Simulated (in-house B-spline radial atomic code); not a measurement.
Radial electron density of Fm, [Rn] 5f12 7s2. Computed with an all-electron radial atomic-structure program (B-spline basis): scalar-relativistic (X2C) r2SCAN0, spin-polarised, spherical fractional occupations, Fermi nucleus of rms radius 5.88517 fm.

Caution: exact exchange at fractional occupations of open shells leaves self-interaction of up to several eV.

One-electron X2C: radii and densities carry no picture-change correction, so inner-shell <1/r> comes out high (for 1s by about 2 % at Z = 33, 5 % at 54, 10 % at 75, 30 % at 118) and <r> low.

Columns: r (bohr), 4πr²n(r) (electrons per bohr), bar.

```
  0.0002    10.86 ##
0.000254    14.39 ###
0.000321    18.74 ####
0.000407    24.27 #####
0.000517    31.21 #######
0.000655     39.7 #########
 0.00083    50.04 ###########
 0.00105    62.32 ##############
 0.00133    76.74 #################
 0.00169    93.27 ####################
 0.00214    110.9 ########################
 0.00272      129 ############################
 0.00344    145.1 ################################
 0.00437    157.6 ##################################
 0.00554    163.3 ####################################
 0.00702    160.9 ###################################
  0.0089    150.6 #################################
  0.0113    136.9 ##############################
  0.0143    128.6 ############################
  0.0181    134.7 #############################
   0.023    158.8 ###################################
  0.0291    188.6 #########################################
  0.0369    202.3 ############################################
  0.0468    186.3 #########################################
  0.0593      161 ###################################
  0.0752    164.4 ####################################
  0.0954    192.2 ##########################################
   0.121    187.8 #########################################
   0.153    143.1 ###############################
   0.194      127 ############################
   0.246    146.7 ################################
   0.312    125.4 ###########################
   0.396    72.46 ################
   0.502     52.1 ###########
   0.636    50.63 ###########
   0.806    38.61 ########
    1.02    25.05 #####
     1.3    16.01 ###
    1.64    9.217 ##
    2.08    4.146 #
    2.64    1.687 
    3.35   0.8874 
    4.24   0.5457 
    5.38   0.2605 
    6.82  0.07961 
    8.64  0.01392 
      11 0.001178 
    13.9 4.992e-05
```

On this grid the curve has 4 maxima, near 0.00554, 0.0369, 0.0954, 0.246 bohr.

The 7s up radial function P(r) = rR(r), positive near the nucleus:

| r (bohr) | P |
| --- | --- |
| 0.0002 | 0.01473 |
| 0.000321 | 0.01932 |
| 0.000517 | 0.02485 |
| 0.00083 | 0.03126 |
| 0.00133 | 0.03824 |
| 0.00214 | 0.04484 |
| 0.00344 | 0.0486 |
| 0.00554 | 0.04511 |
| 0.0089 | 0.02817 |
| 0.0143 | -0.006265 |
| 0.023 | -0.04766 |
| 0.0369 | -0.05504 |
| 0.0593 | 0.01425 |
| 0.0954 | 0.08184 |
| 0.153 | -0.02628 |
| 0.246 | -0.09789 |
| 0.396 | 0.1282 |
| 0.636 | 0.01671 |
| 1.02 | -0.2481 |
| 1.64 | 0.08429 |
| 2.64 | 0.5111 |
| 4.24 | 0.5008 |
| 6.82 | 0.1962 |
| 11 | 0.02345 |

The run behind this took 1.3 s of wall time on one thread (processor not recorded).
